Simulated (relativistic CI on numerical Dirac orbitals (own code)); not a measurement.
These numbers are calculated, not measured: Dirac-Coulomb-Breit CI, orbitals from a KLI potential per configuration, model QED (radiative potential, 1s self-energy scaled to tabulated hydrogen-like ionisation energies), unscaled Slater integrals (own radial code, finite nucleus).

The strongest absorption lines from the ground level of an ion, among the configurations computed and to levels below about 2970 eV (vacuum wavelength in nm, gf): 0.42451 (0.086), 0.42579 (0.72), 0.42605 (0.49), 0.42716 (0.35), 0.42755 (0.082), 1.9242 (1.9), 2.0282 (1.3), 2.1109 (0.12).

(1) Which ion is it?
A. Pt53+
B. Ra63+
C. Cf73+
D. Bi58+

## Answers

(1) B. Ra63+ has 25 electrons and the ground level 3s²3p⁶3d⁷ ⁴F9/2; the strongest line goes to 3s²3p⁵3d⁸ ⁴D°7/2. The pattern of lines fixes the number of electrons, and along that sequence the line energies rise steadily with the charge (about as its square where n changes within one kind of shell, about linearly where n is kept but much faster in heavy ions where fine structure, which grows about as Z⁴, sets the gap, and irregularly where shells cross), which fixes Z. Configurations outside the model, such as inner-shell arrays, can give stronger lines. At this charge energies of transitions that change n are usually good to better than 1 %, and those within a shell (Δn = 0) to a few per cent.

LS names give the leading component of a level, which can be under half, so a name can repeat, a term be missing and a line seem to break the LS rules.

Time and hardware: the calculation behind this took 2.4 s of wall time on one thread (processor not recorded).
